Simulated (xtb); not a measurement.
Here is a job for xtb.
```
$ xtb mol.xyz --gfn 2 --uhf 1 --opt vtight --json

# file mol.xyz
2

Se     0.09617663     0.02522971    -0.68341620
H     -0.06320070     0.05144690     0.73867467
```

Problem. What total energy at the end of the optimisation does GFN2-xTB run with xtb give?

Solution. -3.6492 Eh

Problem. What is the computed dipole moment (GFN2-xTB)?

Solution. 1.14 D
